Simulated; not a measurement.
The numbers below are computed, except where a source is named.
Ra+, configuration [Xe] 4f14 5d10 6p6 7s1 6d2 (not the ground configuration).

Code: a radial shooting solver on a logarithmic mesh with Libxc functionals. Model: Dirac Kohn-Sham, AM05, spin-unpolarised, spherical densities, finite nucleus; open shells fill j = l - 1/2 first; Fermi nuclear charge, rms radius 5.7211 fm.

Energy parts (hartree):
part                       energy
total                 -25023.5845
kinetic                29932.6442
electron-nucleus      -63931.6297
Hartree                 9403.9468
exchange-correlation    -428.5458

Orbitals (lengths in bohr, moments of r in powers of bohr; <r^-3> diverges for s and p1/2):
| orbital | occ. | eigenvalue (hartree) | <r^-3> |
|---|---|---|---|
| 1s1/2 | 2 | -3816.134 | - |
| 2s1/2 | 2 | -701.1744 | - |
| 2p1/2 | 2 | -675.7785 | - |
| 2p3/2 | 4 | -562.9091 | 30060 |
| 3s1/2 | 2 | -174.2969 | - |
| 3p1/2 | 2 | -162.6364 | - |
| 3p3/2 | 4 | -136.9488 | 7310 |
| 3d3/2 | 4 | -117.9447 | 1295 |
| 3d5/2 | 6 | -112.6125 | 1022 |
| 4s1/2 | 2 | -43.12911 | - |
| 4p1/2 | 2 | -37.93098 | - |
| 4p3/2 | 4 | -31.38252 | 1878 |
| 4d3/2 | 4 | -22.95178 | 308.4 |
| 4d5/2 | 6 | -21.73454 | 237.0 |
| 4f5/2 | 6 | -10.68767 | 56.34 |
| 4f7/2 | 8 | -10.38491 | 53.01 |
| 5s1/2 | 2 | -9.39393 | - |
| 5p1/2 | 2 | -7.45199 | - |
| 5p3/2 | 4 | -6.00396 | 412.9 |
| 5d3/2 | 4 | -3.16914 | 53.61 |
| 5d5/2 | 6 | -2.96133 | 40.64 |
| 6p1/2 | 2 | -1.16306 | - |
| 6p3/2 | 4 | -0.92539 | 66.28 |
| 6d3/2 | 2 | -0.31738 | 4.921 |
| 6d5/2 | 0 | -0.29859 | 3.658 |
| 7s1/2 | 1 | -0.33102 | - |

The highest occupied level is 6d3/2 at -8.636 eV. The electron density at the nucleus is 4.42e+06 e/bohr^3. The density falls to 0.001 e/bohr^3 at r = 5.03 bohr. Summed over all electrons, <r^2> = 87.39 bohr^2, which gives a Langevin (diamagnetic) susceptibility term of -69.2 x 10^-6 cm^3/mol.

The calculation behind this took 0.26 s (wall time) on one thread (processor not recorded).
